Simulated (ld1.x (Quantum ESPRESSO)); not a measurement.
## ytterbium: ultrasoft pseudisation with PBE, scalar-relativistic reference atom.

| Property | Result |
| --- | --- |
| Element | Yb |
| Generator | ld1.x (Quantum ESPRESSO) 7.5 |
| Type | ultrasoft |
| Functional | PBE |
| Relativity | scalar-relativistic |
| Frozen core | [Kr] 4d10 |
| Valence charge | 24 |
| Reference configuration | 4f14 5s2 5p6 5d1 6s1 6p0 |
| Partial waves | 5s (bound): rcut 1.70, rcutus 2.20 bohr; 6s (bound): rcut 1.70, rcutus 2.20 bohr; 5p (bound): rcut 0.45, rcutus 0.60 bohr; 6p (bound, empty): rcut 0.45, rcutus 0.60 bohr; 5d (bound): rcut 3.30, rcutus 3.50 bohr; 5d channel at 2.25 Ry: rcut 3.30, rcutus 3.50 bohr; 4f (bound): rcut 0.90, rcutus 1.05 bohr; 4f channel at 0.2 Ry: rcut 0.90, rcutus 1.05 bohr |
| Local potential | all-electron potential smoothed inside 3.45 bohr (lloc = -1) |
| Core correction | none |
| Augmentation charge | PSQ, inside the norm-conserving radii |

All-electron outer shells of the reference configuration (PBE, scalar-relativistic, ld1.x):

```json
{"shell": "4p", "level (eV)": "-338.06", "outermost node (bohr)": "0.26", "outermost maximum (bohr)": "0.48"}
{"shell": "4d", "level (eV)": "-177.73", "outermost node (bohr)": "0.24", "outermost maximum (bohr)": "0.49"}
{"shell": "5s", "level (eV)": "-54.64", "outermost node (bohr)": "0.58", "outermost maximum (bohr)": "1.07"}
{"shell": "5p", "level (eV)": "-27.19", "outermost node (bohr)": "0.62", "outermost maximum (bohr)": "1.24"}
{"shell": "6s", "level (eV)": "-3.99", "outermost node (bohr)": "1.47", "outermost maximum (bohr)": "3.28"}
{"shell": "4f", "level (eV)": "-2.80", "outermost node (bohr)": "–", "outermost maximum (bohr)": "0.49"}
{"shell": "6p", "level (eV)": "-1.27", "outermost node (bohr)": "1.82", "outermost maximum (bohr)": "4.84"}
{"shell": "5d", "level (eV)": "-0.72", "outermost node (bohr)": "0.70", "outermost maximum (bohr)": "2.17"}
```

Task: Does the generator finish with these settings?

Result: No. ld1.x (Quantum ESPRESSO) 7.5 stopped with "chargeps: negative rho": the pseudo-density turned negative during the self-consistent test, most likely because a state had been found with a wrong node count and its wave set to zero before. The 5p radius of 0.60 bohr lies inside the outermost node of the all-electron wave at 0.62 bohr. Before that it printed "Warning: n=2, l=1 expected 0 nodes, found 1".

Time and hardware: the calculation behind this lasted 0.9 s of wall time on one thread (processor not recorded).
